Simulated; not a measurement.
def2 core potentials replace the inner electrons of Sn.

Species: [CH2=CHSn(O)HCO2]6 drum (charge 0, multiplicity 1).

Method: PBE-D3(BJ)/def2-SVP. No frequencies were computed at this level.

Input:
```yaml
crystal:
  periodic: [false, false, false]
  atoms:
    - { symbol: Sn, position_ang: [2.4581, -0.0144, 1.054] }
    - { symbol: O, position_ang: [1.0585, 1.6044, 1.0477] }
    - { symbol: Sn, position_ang: [-1.0265, 1.9972, 1.0412] }
    - { symbol: O, position_ang: [-1.67, 0.0134, 1.0463] }
    - { symbol: Sn, position_ang: [-1.0091, -1.9839, 1.0393] }
    - { symbol: O, position_ang: [1.0603, -1.5819, 1.0474] }
    - { symbol: O, position_ang: [1.9963, 0.0091, -1.0499] }
    - { symbol: Sn, position_ang: [1.3052, 2.005, -1.0552] }
    - { symbol: O, position_ang: [-0.7826, 1.6144, -1.0308] }
    - { symbol: Sn, position_ang: [-2.157, 0.0087, -1.0401] }
    - { symbol: O, position_ang: [-0.7896, -1.5896, -1.0413] }
    - { symbol: Sn, position_ang: [1.2955, -1.9763, -1.0435] }
    - { symbol: O, position_ang: [4.1162, 1.378, 0.7461] }
    - { symbol: O, position_ang: [3.3013, 2.802, -0.7491] }
    - { symbol: C, position_ang: [4.2291, 2.3628, 0.0001] }
    - { symbol: H, position_ang: [5.1683, 2.9276, 0.0073] }
    - { symbol: O, position_ang: [0.9701, 4.1671, -0.7581] }
    - { symbol: O, position_ang: [-0.694, 4.1618, 0.7616] }
    - { symbol: C, position_ang: [0.1396, 4.7281, 0.0021] }
    - { symbol: H, position_ang: [0.1168, 5.8228, 0.0047] }
    - { symbol: O, position_ang: [-3.0509, 2.7999, 0.7461] }
    - { symbol: O, position_ang: [-3.8534, 1.3475, -0.7652] }
    - { symbol: C, position_ang: [-3.943, 2.3851, -0.0217] }
    - { symbol: H, position_ang: [-4.8904, 2.9168, -0.0063] }
    - { symbol: O, position_ang: [-3.8451, -1.3575, -0.7525] }
    - { symbol: O, position_ang: [-3.045, -2.7629, 0.7555] }
    - { symbol: C, position_ang: [-3.9538, -2.3685, 0.0167] }
    - { symbol: H, position_ang: [-4.8779, -2.8837, 0.0112] }
    - { symbol: O, position_ang: [-0.6812, -4.1401, 0.7477] }
    - { symbol: O, position_ang: [0.9602, -4.12, -0.7707] }
    - { symbol: C, position_ang: [0.1358, -4.7169, 0.0021] }
    - { symbol: H, position_ang: [0.1475, -5.8062, -0.0175] }
    - { symbol: O, position_ang: [3.318, -2.7649, -0.7485] }
    - { symbol: O, position_ang: [4.1466, -1.3487, 0.7587] }
    - { symbol: C, position_ang: [4.2311, -2.3431, -0.0081] }
    - { symbol: H, position_ang: [5.1702, -2.8924, 0.0053] }
    - { symbol: C, position_ang: [3.3223, 0.0366, 3.0255] }
    - { symbol: C, position_ang: [2.6848, -0.0996, 4.1748] }
    - { symbol: H, position_ang: [4.3955, 0.0998, 2.9805] }
    - { symbol: H, position_ang: [1.5995, -0.1538, 4.2265] }
    - { symbol: H, position_ang: [3.2071, -0.0776, 5.1174] }
    - { symbol: C, position_ang: [-1.441, 2.7841, 3.0085] }
    - { symbol: C, position_ang: [-2.6555, 2.9235, 3.5679] }
    - { symbol: H, position_ang: [-0.5591, 3.0483, 3.5718] }
    - { symbol: H, position_ang: [-3.5782, 2.6577, 3.0341] }
    - { symbol: H, position_ang: [-2.7668, 3.3162, 4.5512] }
    - { symbol: C, position_ang: [-1.4426, -2.7484, 3.0012] }
    - { symbol: C, position_ang: [-2.6514, -3.0438, 3.4837] }
    - { symbol: H, position_ang: [-0.5784, -2.8683, 3.6285] }
    - { symbol: H, position_ang: [-3.5577, -2.963, 2.8944] }
    - { symbol: H, position_ang: [-2.7639, -3.4467, 4.4997] }
    - { symbol: C, position_ang: [1.7156, 2.759, -3.0097] }
    - { symbol: C, position_ang: [1.4019, 3.9693, -3.4946] }
    - { symbol: H, position_ang: [2.2647, 2.0724, -3.6462] }
    - { symbol: H, position_ang: [0.8709, 4.7189, -2.8882] }
    - { symbol: H, position_ang: [1.6998, 4.2389, -4.4901] }
    - { symbol: C, position_ang: [-3.0414, 0.0125, -3.0024] }
    - { symbol: C, position_ang: [-2.3755, -0.0688, -4.1769] }
    - { symbol: H, position_ang: [-4.102, 0.0916, -3.005] }
    - { symbol: H, position_ang: [-1.2963, -0.17, -4.2182] }
    - { symbol: H, position_ang: [-2.9232, -0.0479, -5.1176] }
    - { symbol: C, position_ang: [1.727, -2.7397, -3.0035] }
    - { symbol: C, position_ang: [1.2543, -3.8696, -3.5508] }
    - { symbol: H, position_ang: [2.4222, -2.1206, -3.5725] }
    - { symbol: H, position_ang: [0.5753, -4.5458, -3.0265] }
    - { symbol: H, position_ang: [1.5372, -4.166, -4.5457] }
basis:
  gaussian: { orbitals: def2-svp }
hamiltonian:
  xc: pbe
  dispersion: d3bj
relax:
  max_steps: 150
  f_tol: 0.02
scf:
  lower_state_search: "off"
```

Output:

```
[...]
reference -90798.53468781 eV, -3336.7846043196 hartree; 204, 204 occupied and 576, 576 virtual orbitals, 8556 factors
relax step  44: F+E_penalty+E_count = -90801.93977519 eV  Δ(F+E_penalty+E_count) = -3.572e-3 eV  max|allowed force component| = 4.964e-2 eV/Å  Δτ_max = 0.0953 Å  (22 SCF iters, accepted)
these checks for a lower state are left out or cut short: stability, starts, cluster_reference, orbital_swaps, neighbouring_geometries, increment
8556 factors; their error is unknown
mean field -90798.53447116 eV, -3336.7845963580 hartree, gradient 2.8e-6 eV, S^2 0.000000; 0 other end points of the search recorded, 0 dependent functions left out
reference -90798.53456785 eV, -3336.7845999113 hartree; 204, 204 occupied and 576, 576 virtual orbitals, 8556 factors
relax step  45: F+E_penalty+E_count = -90801.94024084 eV  Δ(F+E_penalty+E_count) = -4.656e-4 eV  max|allowed force component| = 1.306e-1 eV/Å  Δτ_max = 0.0962 Å  (22 SCF iters, accepted)
these checks for a lower state are left out or cut short: stability, starts, cluster_reference, orbital_swaps, neighbouring_geometries, increment
8556 factors; their error is unknown
mean field -90798.53831466 eV, -3336.7847376040 hartree, gradient 2.9e-6 eV, S^2 0.000000; 0 other end points of the search recorded, 0 dependent functions left out
reference -90798.53841135 eV, -3336.7847411574 hartree; 204, 204 occupied and 576, 576 virtual orbitals, 8556 factors
relax step  46: F+E_penalty+E_count = -90801.94465731 eV  Δ(F+E_penalty+E_count) = -4.416e-3 eV  max|allowed force component| = 1.382e-1 eV/Å  Δτ_max = 0.1454 Å  (21 SCF iters, accepted)
these checks for a lower state are left out or cut short: stability, starts, cluster_reference, orbital_swaps, neighbouring_geometries, increment
8556 factors; their error is unknown
mean field evaluation 352: about -90798.5404 eV, gradient 4.9e-1 eV
mean field -90798.54090487 eV, -3336.7848327926 hartree, gradient 2.8e-6 eV, S^2 0.000000; 0 other end points of the search recorded, 0 dependent functions left out
reference -90798.54100151 eV, -3336.7848363438 hartree; 204, 204 occupied and 576, 576 virtual orbitals, 8556 factors
relax step  47: F+E_penalty+E_count = -90801.94738016 eV  Δ(F+E_penalty+E_count) = -2.723e-3 eV  max|allowed force component| = 1.036e-1 eV/Å  Δτ_max = 0.0563 Å  (22 SCF iters, accepted)
these checks for a lower state are left out or cut short: stability, starts, cluster_reference, orbital_swaps, neighbouring_geometries, increment
8556 factors; their error is unknown
mean field -90798.54474028 eV, -3336.7849737411 hartree, gradient 2.7e-6 eV, S^2 0.000000; 0 other end points of the search recorded, 0 dependent functions left out
reference -90798.54483675 eV, -3336.7849772864 hartree; 204, 204 occupied and 576, 576 virtual orbitals, 8556 factors
relax step  48: F+E_penalty+E_count = -90801.95128302 eV  Δ(F+E_penalty+E_count) = -3.903e-3 eV  max|allowed force component| = 7.663e-2 eV/Å  Δτ_max = 0.1145 Å  (22 SCF iters, accepted)
these checks for a lower state are left out or cut short: stability, starts, cluster_reference, orbital_swaps, neighbouring_geometries, increment
8556 factors; their error is unknown
mean field -90798.54867019 eV, -3336.7851181629 hartree, gradient 1.3e-6 eV, S^2 0.000000; 0 other end points of the search recorded, 0 dependent functions left out
reference -90798.54876645 eV, -3336.7851217003 hartree; 204, 204 occupied and 576, 576 virtual orbitals, 8556 factors
relax step  49: F+E_penalty+E_count = -90801.95493236 eV  Δ(F+E_penalty+E_count) = -3.649e-3 eV  max|allowed force component| = 1.786e-1 eV/Å  Δτ_max = 0.1952 Å  (22 SCF iters, accepted)
these checks for a lower state are left out or cut short: stability, starts, cluster_reference, orbital_swaps, neighbouring_geometries, increment
8556 factors; their error is unknown
mean field -90798.55177058 eV, -3336.7852320999 hartree, gradient 2.8e-6 eV, S^2 0.000000; 0 other end points of the search recorded, 0 dependent functions left out
reference -90798.55186681 eV, -3336.7852356364 hartree; 204, 204 occupied and 576, 576 virtual orbitals, 8556 factors
relax step  50: F+E_penalty+E_count = -90801.95803335 eV  Δ(F+E_penalty+E_count) = -3.101e-3 eV  max|allowed force component| = 1.304e-1 eV/Å  Δτ_max = 0.0693 Å  (22 SCF iters, accepted)
these checks for a lower state are left out or cut short: stability, starts, cluster_reference, orbital_swaps, neighbouring_geometries, increment
8556 factors; their error is unknown
mean field evaluation 384: about -90798.5551 eV, gradient 1.5e-6 eV
mean field -90798.55508169 eV, -3336.7853537811 hartree, gradient 1.5e-6 eV, S^2 0.000000; 0 other end points of the search recorded, 0 dependent functions left out
reference -90798.55517787 eV, -3336.7853573156 hartree; 204, 204 occupied and 576, 576 virtual orbitals, 8556 factors
relax step  51: F+E_penalty+E_count = -90801.96175256 eV  Δ(F+E_penalty+E_count) = -3.719e-3 eV  max|allowed force component| = 1.257e-1 eV/Å  Δτ_max = 0.1951 Å  (21 SCF iters, accepted)
these checks for a lower state are left out or cut short: stability, starts, cluster_reference, orbital_swaps, neighbouring_geometries, increment
8556 factors; their error is unknown
mean field -90798.55632571 eV, -3336.7853994979 hartree, gradient 2.9e-6 eV, S^2 0.000000; 0 other end points of the search recorded, 0 dependent functions left out
reference -90798.55642199 eV, -3336.7854030360 hartree; 204, 204 occupied and 576, 576 virtual orbitals, 8556 factors
relax step  52: F+E_penalty+E_count = -90801.96348604 eV  Δ(F+E_penalty+E_count) = -1.733e-3 eV  max|allowed force component| = 2.314e-1 eV/Å  Δτ_max = 0.1726 Å  (21 SCF iters, accepted)
these checks for a lower state are left out or cut short: stability, starts, cluster_reference, orbital_swaps, neighbouring_geometries, increment
8556 factors; their error is unknown
mean field -90798.55868853 eV, -3336.7854863299 hartree, gradient 2.9e-6 eV, S^2 0.000000; 0 other end points of the search recorded, 0 dependent functions left out
reference -90798.55878486 eV, -3336.7854898700 hartree; 204, 204 occupied and 576, 576 virtual orbitals, 8556 factors
relax step  53: F+E_penalty+E_count = -90801.96604762 eV  Δ(F+E_penalty+E_count) = -2.562e-3 eV  max|allowed force component| = 1.350e-1 eV/Å  Δτ_max = 0.0548 Å  (23 SCF iters, accepted)
these checks for a lower state are left out or cut short: stability, starts, cluster_reference, orbital_swaps, neighbouring_geometries, increment
8556 factors; their error is unknown
mean field -90798.56159017 eV, -3336.7855929633 hartree, gradient 2.9e-6 eV, S^2 0.000000; 0 other end points of the search recorded, 0 dependent functions left out
reference -90798.56168651 eV, -3336.7855965036 hartree; 204, 204 occupied and 576, 576 virtual orbitals, 8556 factors
relax step  54: F+E_penalty+E_count = -90801.96968243 eV  Δ(F+E_penalty+E_count) = -3.635e-3 eV  max|allowed force component| = 7.867e-3 eV/Å  Δτ_max = 0.0573 Å  (23 SCF iters, accepted)
Total energy: -90801.96977876 eV, -3336.9108415839 hartree
Atom 0 at     2.276778     0.077143     1.184283 Å, force    -0.000468     0.005391     0.002959 eV/Å
Atom 1 at     1.004520     1.776031     0.976720 Å, force     0.003056    -0.002251     0.007867 eV/Å
Atom 2 at    -1.102796     2.021949     1.240494 Å, force    -0.005186    -0.002095     0.003749 eV/Å
Atom 3 at    -1.915103     0.071076     0.946363 Å, force    -0.001958    -0.002366     0.002928 eV/Å
Atom 4 at    -1.067237    -1.881268     1.148301 Å, force    -0.003927     0.002125    -0.000086 eV/Å
Atom 5 at     1.023861    -1.628593     0.881260 Å, force    -0.000675    -0.002204     0.000869 eV/Å
Atom 6 at     1.979254     0.125302    -0.922169 Å, force     0.002688    -0.003275    -0.001768 eV/Å
Atom 7 at     1.134373     2.071197    -1.142934 Å, force     0.001034     0.005691    -0.006723 eV/Å
Atom 8 at    -0.959745     1.818510    -0.872525 Å, force    -0.002065     0.000381    -0.004864 eV/Å
Atom 9 at    -2.218483     0.118796    -1.168615 Å, force     0.001455     0.001962    -0.004288 eV/Å
Atom 10 at    -0.940504    -1.572660    -0.964023 Å, force    -0.000359    -0.000184     0.000677 eV/Å
Atom 11 at     1.167646    -1.815502    -1.238342 Å, force    -0.001898     0.001531    -0.003831 eV/Å
Atom 12 at     3.959517     1.501708     0.849909 Å, force     0.002916     0.003338    -0.001164 eV/Å
Atom 13 at     3.208169     2.809099    -0.869408 Å, force     0.002312    -0.001099    -0.001852 eV/Å
Atom 14 at     4.059539     2.415879    -0.016481 Å, force    -0.002491    -0.002536     0.002113 eV/Å
Atom 15 at     5.039458     2.960055    -0.033881 Å, force    -0.001297     0.001016    -0.000732 eV/Å
Atom 16 at     0.788879     4.231556    -0.739621 Å, force    -0.000205    -0.000121    -0.000448 eV/Å
Atom 17 at    -0.686318     4.191580     1.006990 Å, force     0.000396     0.003331     0.000000 eV/Å
Atom 18 at     0.060253     4.753652     0.152845 Å, force    -0.001153     0.000726    -0.000045 eV/Å
Atom 19 at     0.078647     5.873748     0.193629 Å, force    -0.000229     0.001352     0.000453 eV/Å
Atom 20 at    -3.162217     2.803321     0.876355 Å, force     0.000166     0.000070     0.001503 eV/Å
Atom 21 at    -3.906386     1.519875    -0.862306 Å, force     0.000286     0.000559     0.001665 eV/Å
Atom 22 at    -3.998840     2.443095     0.001033 Å, force    -0.001396    -0.001603    -0.000891 eV/Å
Atom 23 at    -4.960570     3.018838    -0.016209 Å, force     0.000709     0.000038     0.000606 eV/Å
Atom 24 at    -3.900260    -1.306058    -0.839463 Å, force     0.000702     0.000071     0.000272 eV/Å
Atom 25 at    -3.141026    -2.625521     0.866033 Å, force     0.002464    -0.000991     0.001190 eV/Å
Atom 26 at    -3.994515    -2.230359     0.016862 Å, force    -0.001064     0.000293    -0.001079 eV/Å
Atom 27 at    -4.970775    -2.781273     0.027414 Å, force    -0.000150     0.000133     0.000068 eV/Å
Atom 28 at    -0.717840    -4.042323     0.712298 Å, force     0.001086    -0.000335    -0.001398 eV/Å
Atom 29 at     0.761544    -3.988429    -1.030154 Å, force     0.000594     0.000329     0.000225 eV/Å
Atom 30 at     0.009997    -4.557154    -0.182576 Å, force    -0.000701    -0.001562     0.000909 eV/Å
Atom 31 at    -0.009135    -5.676816    -0.236318 Å, force    -0.000130    -0.001087    -0.000479 eV/Å
Atom 32 at     3.222449    -2.601661    -0.882444 Å, force     0.001315     0.001351     0.002009 eV/Å
Atom 33 at     3.962753    -1.328277     0.866552 Å, force     0.001535    -0.002239     0.000012 eV/Å
Atom 34 at     4.058289    -2.243186    -0.004255 Å, force     0.001018    -0.000432    -0.000351 eV/Å
Atom 35 at     5.022100    -2.815629     0.006224 Å, force     0.000300     0.000477    -0.000021 eV/Å
Atom 36 at     2.482470    -0.002745     3.310665 Å, force     0.000237    -0.000008    -0.001242 eV/Å
Atom 37 at     2.007990     0.970239     4.103318 Å, force     0.001427    -0.000534     0.000943 eV/Å
Atom 38 at     2.978182    -0.901927     3.714477 Å, force    -0.001292    -0.000038     0.000825 eV/Å
Atom 39 at     1.516751     1.867518     3.692999 Å, force     0.000029     0.001138    -0.001790 eV/Å
Atom 40 at     2.092561     0.914462     5.203781 Å, force    -0.000267     0.001183     0.000193 eV/Å
Atom 41 at    -1.289108     2.200585     3.363375 Å, force     0.001460     0.000492    -0.000988 eV/Å
Atom 42 at    -1.929167     1.276525     4.095781 Å, force    -0.000502     0.000676    -0.000526 eV/Å
Atom 43 at    -0.840801     3.102234     3.814596 Å, force    -0.000011     0.000401     0.002149 eV/Å
Atom 44 at    -2.383290     0.379505     3.643113 Å, force    -0.000222    -0.000878    -0.000967 eV/Å
Atom 45 at    -2.026108     1.377527     5.192095 Å, force     0.000281    -0.000337     0.000864 eV/Å
Atom 46 at    -1.112351    -2.139554     3.273402 Å, force     0.000693    -0.000068    -0.000836 eV/Å
Atom 47 at    -2.114237    -2.766391     3.909018 Å, force     0.000384    -0.000601    -0.000457 eV/Å
Atom 48 at    -0.243072    -1.724227     3.813647 Å, force    -0.000523    -0.000609     0.000957 eV/Å
Atom 49 at    -2.980195    -3.180362     3.367007 Å, force     0.000200    -0.000511    -0.000027 eV/Å
Atom 50 at    -2.106341    -2.893416     5.006955 Å, force    -0.000245     0.000698    -0.000327 eV/Å
Atom 51 at     1.162745     2.263598    -3.275584 Å, force    -0.000192     0.004672     0.004660 eV/Å
Atom 52 at     2.197701     2.791919    -3.946910 Å, force    -0.004847    -0.006498     0.000227 eV/Å
Atom 53 at     0.254478     1.900937    -3.789443 Å, force    -0.000028    -0.000791    -0.003529 eV/Å
Atom 54 at     3.099019     3.161861    -3.431072 Å, force     0.002921    -0.006891    -0.001252 eV/Å
Atom 55 at     2.181677     2.883229    -5.048385 Å, force     0.002575    -0.002497     0.003377 eV/Å
Atom 56 at    -2.415472     0.191026    -3.297611 Å, force     0.000289    -0.000961    -0.000837 eV/Å
Atom 57 at    -1.958557    -0.793985    -4.086564 Å, force    -0.000351     0.000404     0.000592 eV/Å
Atom 58 at    -2.896280     1.096186    -3.706481 Å, force    -0.001608     0.000040     0.001450 eV/Å
Atom 59 at    -1.478099    -1.698282    -3.677995 Å, force    -0.000336     0.000930    -0.000187 eV/Å
Atom 60 at    -2.045576    -0.738868    -5.187142 Å, force    -0.000581     0.001200    -0.000265 eV/Å
Atom 61 at     1.349657    -1.912433    -3.369467 Å, force    -0.000568     0.001082    -0.000695 eV/Å
Atom 62 at     1.283523    -3.066182    -4.051549 Å, force     0.000229     0.000638    -0.000710 eV/Å
Atom 63 at     1.529295    -0.944243    -3.869604 Å, force     0.000913     0.000774    -0.000490 eV/Å
Atom 64 at     1.115158    -4.031998    -3.547664 Å, force     0.001371     0.000338    -0.000861 eV/Å
Atom 65 at     1.401473    -3.090537    -5.150200 Å, force    -0.000117     0.000776    -0.000301 eV/Å
Dipole moment:    -0.012177    -0.077277     0.015024 e Å
Checks for a lower state left out: stability, starts, cluster_reference, orbital_swaps, neighbouring_geometries, increment
```

Cost: very roughly 5 core-hours.
